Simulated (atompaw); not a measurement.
PBE PAW (atompaw) dataset for sulfur, scalar-relativistic all-electron reference.

Input for atompaw 4.2.0.5:

```
S 16
GGA-PBE scalarrelativistic loggrid 1500 logderivrange -3 5 201
3 3 0 0 0 0
3 1 4
0 0 0
c
c
v
c
v
2
1.60 1.20 1.40 1.55
y
4.05
n
y
0.85
n
y
0.45
n
custom rrkj gramschmidtortho sinc
3 0 troulliermartins
1.60
1.60
1.60
1.20
1.45
PWSCFOUT
UPFDX 0.0125d0 UPFXMIN -7.d0 UPFZMESH 16.d0
END
```

Command:

```bash
atompaw < S.input > S.log
```

Output (summary file):

```
Completed calculations for S (AE)

 Exchange-correlation type: GGA, Perdew-Burke-Ernzerhof

 Radial integration grid is logarithmic
 r0 =   4.9965115E-04 h =   7.9944185E-03   n =      1500 rmax =   8.0000000E+01

 Scalar relativistic calculation

 AEatom converged in  28 iterations
   nz     =  16.00
   delta  =       9.029142544029E-17

 All Electron Orbital energies:
  n  l      occupancy      energy
  1  0      2.0000000E+00 -1.7683308E+02
  2  0      2.0000000E+00 -1.5560289E+01
  3  0      2.0000000E+00 -1.2683271E+00
  2  1      6.0000000E+00 -1.1502956E+01
  3  1      4.0000000E+00 -5.1513328E-01

 Total energy
   Total                    :     -798.09183645561257

 ---
 Completed calculations for S (SC)

 Exchange-correlation type: GGA, Perdew-Burke-Ernzerhof

 Radial integration grid is logarithmic
 r0 =   4.9965115E-04 h =   7.9944185E-03   n =      1500 rmax =   8.0000000E+01

 Scalar relativistic calculation

 SCatom converged in   2 iterations
   nz     =  16.00
   delta  =       7.470241254271E-17

 Valence Electron Orbital energies:
  n  l      occupancy      energy
   3  0      2.0000000E+00 -1.2683271E+00
   3  1      4.0000000E+00 -5.1513328E-01

 Total energy
   Total                    :     -798.09183645725636
   Valence                  :      -65.99045122913230

 PAW parameters:
       lmax =            2
         rc =    1.6039202389510223
        irc =         1011
   rc_shape =    1.2026744961957976
    rc_vloc =    1.4000393147673784
    rc_core =    1.5534262656264226
   Vloc: Norm-conserving Troullier-Martins with l= 3;e=   0.0000E+00
   Projector type: RRKJ pseudization + Gram-Schmidt ortho.
   Sinc^2 compensation charge shape zeroed at   1.2027E+00

 Number of basis functions     5
 No.   n  nodes  l      Energy         Cp coeff         Occ
  1    3    2    0   -0.1268327E+01  0.1000000E+01  0.2000000E+01
  2  999    3    0    0.4050000E+01  0.5347977E-01  0.0000000E+00
  3    3    1    1   -0.5151333E+00  0.1000000E+01  0.4000000E+01
  4  999    2    1    0.8500000E+00 -0.8442464E-02  0.0000000E+00
  5  999    0    2    0.4500000E+00  0.1000000E+01  0.0000000E+00

 Eigenvalues of overlap operator (in the basis of projectors):
    1        2.10288283E-02
    2        1.47912358E+00
    3        1.61867340E+00
    4        1.49497364E+01
    5        2.23785689E+03

 Orbital leakage outside PAW augmentation regions
   orb  is_core?  %out_of_sphere
   1 0    T           0.00
   2 0    T           0.03
   3 0    F          50.15
   2 1    T           0.05
   3 1    F          66.07

 Summary of PAW energies
   Total valence energy     :    -65.98668616248551
   Smooth energy            :     30.80263943718692
   One center               :    -96.78932559967242
   Smooth kinetic           :      7.92844706690607
   Vloc energy              :     -0.51128968435634
   Smooth exch-corr         :     -4.93104018218222
   One-center xc            :    -45.99997897991907

  Detected negative values for pseudo core + nhat
    which may cause trouble
  Please try reducing rc_core and or adjusting compensation charge shape
```

The run took about 3.2 s on one core of a shared server CPU.
